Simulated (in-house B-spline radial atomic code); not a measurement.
The outermost shell (largest non-relativistic mean radius) with and without relativity; Dirac values are averaged over j. Computed with an all-electron radial atomic-structure program (B-spline basis): non-relativistic Hartree-Fock and Dirac-Hartree-Fock, averages of the configuration (point nuclei without relativity, finite nuclei with it).

```csv
ion,configuration,outermost shell,radius non-relativistic (bohr),radius Dirac (bohr),radius change (%),level non-relativistic (eV),level Dirac (eV),spin-orbit splitting (eV)
Ar+,[Ne] 3s2 3p5,3p,1.5585,1.5574,-0.064762,-28.445,-28.432,0.21573
Cr+,[Ar] 3d5,?,?,?,?,?,?,?
Br+,[Ar] 3d10 4s2 4p4,4p,1.9785,1.9704,-0.41072,-22.447,-22.458,0.59877
Kr+,[Ar] 3d10 4s2 4p5,4p,1.8428,1.8346,-0.44219,-24.913,-24.933,0.77623
Nb+,[Kr] 4d4,4d,2.0079,2.0354,1.3711,-13.749,-13.502,0.14774
Tc+,[Kr] 4d5 5s1,?,?,?,?,?,?,?
Pd+,[Kr] 4d9,4d,1.426,1.4398,0.9641,-21.012,-20.625,0.54706
Te+,[Kr] 4d10 5s2 5p3,5p,2.5259,2.5,-1.0252,-17.558,-17.61,0.95239
Pr+,[Xe] 4f3 6s1,?,?,?,?,?,?,?
Ho+,[Xe] 4f11 6s1,6s,4.1422,3.8941,-5.9911,-10.269,-10.934,-
Tm+,[Xe] 4f13 6s1,6s,4.0693,3.8048,-6.5001,-10.449,-11.188,-
Hg+,[Xe] 4f14 5d10 6s1,6s,3.0007,2.6127,-12.931,-14.558,-17.384,-
Ac+,[Rn] 7s2,7s,4.521,4.1095,-9.1009,-9.679,-10.698,-
```

Problem. Fill in the row of Cr+.

Solution. outermost shell: 3d; radius non-relativistic (bohr): 1.3588; radius Dirac (bohr): 1.3667; radius change (%): 0.58199; level non-relativistic (eV): -16.139; level Dirac (eV): -16.018; spin-orbit splitting (eV): 0.0815.

Problem. Fill in the row of Tc+.

Solution. outermost shell: 5s; radius non-relativistic (bohr): 3.2833; radius Dirac (bohr): 3.1872; radius change (%): -2.925; level non-relativistic (eV): -13.180; level Dirac (eV): -13.648.

Problem. Fill in the row of Pr+.

Solution. outermost shell: 6s; radius non-relativistic (bohr): 4.5007; radius Dirac (bohr): 4.3134; radius change (%): -4.1616; level non-relativistic (eV): -9.466; level Dirac (eV): -9.8834.

Problem. Which member changes most?

Solution. Mercury (Hg+): its 6s shell contracts by 12.9 %.

Cost: 26 timed runs behind this took 0.04 to 3 s of wall time each (median 0.56 s), on one thread (processor not recorded).
